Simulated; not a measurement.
All-electron atom: Tb2+ in [Xe] 4f8 5d1 (not the ground configuration). All-electron calculation, Dirac Kohn-Sham, PBE, spin-unpolarised, spherical densities, point nucleus; open shells are shared between the two j in proportion to 2j + 1. Program: a radial shooting solver on a logarithmic mesh with Libxc functionals.

Unscreened Slater integrals over Kohn-Sham orbitals (eV). Large and small components are both included.

F0(5d5/2,5d5/2): 10.394
F2(5d5/2,5d5/2): 5.3483
F4(5d5/2,5d5/2): 3.5003
F0(5d5/2,5d3/2): 10.505
F2(5d5/2,5d3/2): 5.4033
G2(5d5/2,5d3/2): 5.4007
G4(5d5/2,5d3/2): 3.5350
F0(5d5/2,4f7/2): 13.395
F2(5d5/2,4f7/2): 3.2367
F4(5d5/2,4f7/2): 1.5731
G1(5d5/2,4f7/2): 1.6084
G3(5d5/2,4f7/2): 1.2566
G5(5d5/2,4f7/2): 0.94550
F0(5d5/2,4f5/2): 13.415
F2(5d5/2,4f5/2): 3.1945
F4(5d5/2,4f5/2): 1.5427
G1(5d5/2,4f5/2): 1.5467
G3(5d5/2,4f5/2): 1.2186
G5(5d5/2,4f5/2): 0.91919
F0(5d3/2,5d3/2): 10.621
F2(5d3/2,5d3/2): 5.4642
F0(5d3/2,4f7/2): 13.662
F2(5d3/2,4f7/2): 3.3762
G3(5d3/2,4f7/2): 1.3337
G5(5d3/2,4f7/2): 1.0015
F0(5d3/2,4f5/2): 13.683
F2(5d3/2,4f5/2): 3.3331
G1(5d3/2,4f5/2): 1.6566
G3(5d3/2,4f5/2): 1.2955
F0(4f7/2,4f7/2): 30.224
F2(4f7/2,4f7/2): 14.139
F4(4f7/2,4f7/2): 8.8270
F6(4f7/2,4f7/2): 6.3382
F0(4f7/2,4f5/2): 30.434
F2(4f7/2,4f5/2): 14.247
F4(4f7/2,4f5/2): 8.8969
G2(4f7/2,4f5/2): 14.215
G4(4f7/2,4f5/2): 8.8774
G6(4f7/2,4f5/2): 6.3752
F0(4f5/2,4f5/2): 30.648
F2(4f5/2,4f5/2): 14.359
F4(4f5/2,4f5/2): 8.9692

The calculation behind this took 0.19 s (wall time) on one thread (processor not recorded).
